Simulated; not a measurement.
Question: Valence configurations of the nobelium ion No+ (all share [Rn]). Method: Dirac Kohn-Sham, BLYP, spin-unpolarised, spherical densities, finite nucleus; open shells fill j = l - 1/2 first; Fermi nuclear charge, rms radius 5.9 fm (estimated from 0.836 A^(1/3) + 0.57 fm); computed with a radial shooting solver on a logarithmic mesh with Libxc functionals. Order these by energy: 5f13.5 6d1 7s0.5; 5f13.5 6d0.5 7s1; 5f13 6d1 7s1; 5f12.5 6d1 7s1.5; 5f13 7s1 7p1; 5f12.5 7s1.5 7p1; 5f13 7s2; 5f13.5 7s1.5; 5f14 7p1; 5f14 7s1.

Answer: From the lowest, in eV above it: 5f14 7s1 0.000; 5f13.5 7s1.5 1.326; 5f13.5 6d0.5 7s1 2.889; 5f14 7p1 3.770; 5f13 7s2 3.808; 5f13.5 6d1 7s0.5 4.506; 5f13 6d1 7s1 6.586; 5f13 7s1 7p1 8.065; 5f12.5 6d1 7s1.5 9.831; 5f12.5 7s1.5 7p1 12.025. NIST lists [Rn] 5f14 7s1 as the ground configuration; this level of theory agrees among the configurations tried. The energies are those of spherical spin-averaged densities, not of single terms.

Cost: 10 timed runs behind this took 0.26 to 0.3 s of wall time each (median 0.28 s), on one thread of Arm Neoverse N1. The hosts were shared, so the times are rough.
